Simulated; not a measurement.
Reaction (ligand exchange at a Zr–O bond): `C[O][Zr]([O]C)([O]C)[O]C` + ethylmethylamine → `CC[N](C)[Zr]([O]C)([O]C)[O]C` + CH₃OH

Gas-phase electronic energies from the program, PBE0-D4/def2-TZVP geometries. CCSD(T)/CBS is the MP2 limit (def2-TZVPP, def2-QZVPP) plus CCSD(T) − MP2 in def2-TZVPP, frozen cores. This one scheme is used for every species. Functionals use def2-TZVPP. B3LYP here is the variant with VWN-RPA as its local correlation; programs differ in this. Elements past krypton have def2 core potentials. For Zr outer-core shells are correlated without core-valence functions, which leaves a few kJ/mol of doubt a bond. One conformer a species, not always the lowest.

```csv
level,ΔE (kJ/mol),difference from CCSD(T)/CBS
LDA (SPW92),69.0,0.4
PBE0-D4,71.5,2.9
B3LYP-D4,74.9,6.3
r2SCAN0-D4,75.4,6.8
CAM-B3LYP-D4,82.0,13.4
PBE,80.9,12.3
HF/def2-TZVPP,106.6,38.0
SCS-MP2/def2-TZVPP,72.9,4.3
HF/CBS(def2),107.3,38.7
CCSD/CBS(def2),74.9,6.3
CCSD(T)/CBS,68.6,0
```

Largest T1 diagnostic among the species: 0.016.

The D4 term adds −18.4 kJ/mol with B3LYP and −11.2 kJ/mol with PBE0; it sums over pairs of atoms, weighted by their polarisabilities, and B3LYP, whose exchange is more repulsive, gets the larger term. In def2-TZVPP, CCSD(T) changes the Hartree–Fock value by −39.1 kJ/mol (the triples alone add −6.3 kJ/mol) and MP2 changes it by −40.9 kJ/mol. At CCSD(T), def2-SVP lies +9.1 kJ/mol from the extrapolated value and def2-TZVPP −1.1 kJ/mol.

CCSD(T)/CBS has its own doubt, a few kJ/mol and more with outer-core shells, so smaller differences from it don't rank the levels.

Wall times of runs on species here (6 to 28 atoms): PBE0-D4/def2-TZVPP single point (4 runs), 1.2 to 4.2 s each on 2 to 11 threads, plus one NVIDIA H100 GPU for 2 of the runs; CCSD(T)/def2-QZVPP single point, 87 s on 2 threads. The processor was AMD EPYC 7R13 (where recorded). Some hosts and some GPUs were shared, and the program was a development build.
